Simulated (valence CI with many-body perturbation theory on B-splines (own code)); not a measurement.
## Rf⁸⁹⁺: E2, M1 decay

Method: relativistic CI+MBPT: five valence electrons over a frozen Dirac-Fock core [Ne], radial functions for each j: 9 s, 9 p, 8 d, 6 f, 3 g, 1 h, with the one-electron correlation potential Σ1, the two-electron term Σ2, the three-electron term Σ3, Breit, model QED; selected CI, second order for the rest (own B-spline code, finite nucleus).

No measured spectrum was set against this ion. As an estimate, large intervals hold to a few tenths of a per cent, small ones and those within an open d or f shell to about a per cent. Among the levels kept, up to 620 cm⁻¹ of a level comes from second order outside the variational space, and about a tenth of that is noise between levels of different J, which matters for small intervals.

Lines 1 to 22 of 22 in falling wavelength, among levels below 25843 × 10³ cm⁻¹, chosen from the decays that carry over 1 % of a level's rate. Wavelengths and rates use the calculated energies. Electric multipoles are in the length gauge, E1 and E2 with the static RPA response of the core. Weak lines are less certain than strong ones. Lines between different terms over intervals too small for the method are left out, as are lines whose strength nearly cancels.

Levels are named by their leading jj configuration (3d3/2^4 stands for four electrons in 3d with j = 3/2), which in mixed levels can hold well under half, so a name can repeat and another be missing. Letters in brackets count levels of one name in rising energy.

```csv
λ vac (nm),Upper,Lower,Type,A (s⁻¹),Branch %
3.178,(3s^2 3p1/2 3p3/2 3d5/2) J=9/2,(3s^2 3p1/2 3p3/2 3d3/2) J=7/2,M1,3.32e+08,8.7
0.6458,(3s^2 3p1/2 3p3/2 3d5/2) J=7/2 [a],(3s^2 3p1/2^2 3d5/2) J=5/2,M1,3.62e+10,84.3
0.6458,(3s^2 3p1/2 3p3/2 3d5/2) J=7/2 [a],(3s^2 3p1/2^2 3d5/2) J=5/2,E2,4.54e+08,1.1
0.6399,(3s^2 3p1/2 3p3/2 3d5/2) J=9/2,(3s^2 3p1/2^2 3d5/2) J=5/2,E2,3.48e+09,91.1
0.6387,(3s^2 3p1/2 3p3/2 3d3/2) J=5/2 [a],(3s^2 3p1/2^2 3d3/2) J=3/2,M1,2.04e+10,33.4
0.6387,(3s^2 3p1/2 3p3/2 3d3/2) J=5/2 [a],(3s^2 3p1/2^2 3d3/2) J=3/2,E2,1.69e+09,2.8
0.6385,(3s^2 3p1/2 3p3/2 3d5/2) J=3/2 [a],(3s^2 3p1/2^2 3d5/2) J=5/2,M1,2.17e+10,1.3
0.6368,(3s^2 3p1/2 3p3/2 3d5/2) J=5/2 [a],(3s^2 3p1/2^2 3d5/2) J=5/2,M1,2.33e+10,1.7
0.6363,(3s^2 3p1/2 3p3/2^2) J=3/2,(3s^2 3p1/2^2 3p3/2) J=3/2,M1,6.19e+10,97.0
0.6363,(3s^2 3p1/2 3p3/2^2) J=3/2,(3s^2 3p1/2^2 3p3/2) J=3/2,E2,1.88e+09,2.9
0.6356,(3s^2 3p1/2 3p3/2 3d3/2) J=1/2 [b],(3s^2 3p1/2^2 3d3/2) J=3/2,M1,2.67e+10,1.1
0.6332,(3s^2 3p1/2 3p3/2 3d3/2) J=7/2,(3s^2 3p1/2^2 3d3/2) J=3/2,E2,3.94e+09,37.7
0.6312,(3s^2 3p1/2 3p3/2^2) J=5/2,(3s^2 3p1/2^2 3p3/2) J=3/2,M1,1.04e+10,24.7
0.6312,(3s^2 3p1/2 3p3/2^2) J=5/2,(3s^2 3p1/2^2 3p3/2) J=3/2,E2,6.67e+09,15.9
0.6233,(3s^2 3p1/2 3p3/2^2) J=1/2,(3s^2 3p1/2^2 3p3/2) J=3/2,M1,3.22e+10,81.5
0.6233,(3s^2 3p1/2 3p3/2^2) J=1/2,(3s^2 3p1/2^2 3p3/2) J=3/2,E2,5.02e+09,12.7
0.4747,(3s 3p1/2^2 3p3/2 3d3/2) J=5/2 [a],(3s^2 3p1/2^2 3p3/2) J=3/2,E2,7.34e+09,2.2
0.4726,(3s 3p1/2^2 3d3/2^2) J=3/2,(3s^2 3p1/2^2 3d3/2) J=3/2,E2,6.43e+09,3.3
0.4715,(3s 3p1/2^2 3p3/2 3d3/2) J=7/2,(3s^2 3p1/2^2 3p3/2) J=3/2,E2,1.19e+10,4.8
0.4696,(3s 3p1/2^2 3d3/2^2) J=5/2,(3s^2 3p1/2^2 3d3/2) J=3/2,E2,2.45e+10,9.4
0.4636,(3s 3p1/2^2 3d3/2^2) J=1/2,(3s^2 3p1/2^2 3d3/2) J=3/2,E2,1.82e+10,8.1
0.4028,(3s 3p1/2^2 3p3/2 3d5/2) J=1/2,(3s^2 3p1/2^2 3p3/2) J=3/2,E2,4.16e+10,1.7
```

Run time: the calculation behind this took 2.8 min of wall time on one thread of AMD EPYC 9R14 (Zen 4). The host was shared, so the time is rough.
